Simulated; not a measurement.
Total energies of Al(NCO)3 (AlC₃N₃O₃) from the program at PBE-D4/def2-TZVP, gas phase (1 Eh = 27.2114 eV = 2625.5 kJ/mol). The reference geometry is relaxed at PBE0-D4/def2-SVP.

```tsv
state	geometry	energy (Eh)
charge 0 singlet	reference	-746.42534
charge 1 doublet	reference	-746.06206
charge 1 doublet	relaxed at PBE0-D4/def2-SVP	-746.06226
free Al atom (doublet)	–	-242.22759
free N atom (quartet)	–	-54.53214
free C atom (triplet)	–	-37.79597
free O atom (triplet)	–	-75.00967
```

Q: Work out the vertical ionisation energy to the doublet.

A: E(charge 1 doublet) − E(charge 0 singlet) = -746.06206 − (-746.42534) = 0.36328 Eh = 9.89 eV. For comparison, −ε of the highest occupied level is 7.43 eV at this level, 2.46 eV less.

Q: How much does the charge 1 doublet relax, and what is the adiabatic ionisation energy?

A: Relaxation: -746.06206 − (-746.06226) = 0.00020 Eh = 0.01 eV. Adiabatic ionisation energy: 0.36308 Eh = 9.88 eV, without zero-point energy. 

Q: What is the binding energy per atom against free atoms?

A: Atoms: 1 × (-242.22759) + 3 × (-54.53214) + 3 × (-37.79597) + 3 × (-75.00967) = -744.24093 Eh. Binding: -744.24093 − (-746.42534) = 2.18441 Eh = 59.44 eV, or 5.94 eV for each of 10 atoms (no zero-point energy, no counterpoise term).

Cost: 3 timed runs behind this (PBE-D4/def2-TZVP single point; inputs of 10 atoms) took 3.2 to 7 s of wall time each, on 4 threads of AMD EPYC 7R43. Launch command: `dft run in.yaml --threads 4 --pin off --events-out ev --progress --plain --max-ram 4787MiB`. The hosts were shared with other jobs. The program was a development build.
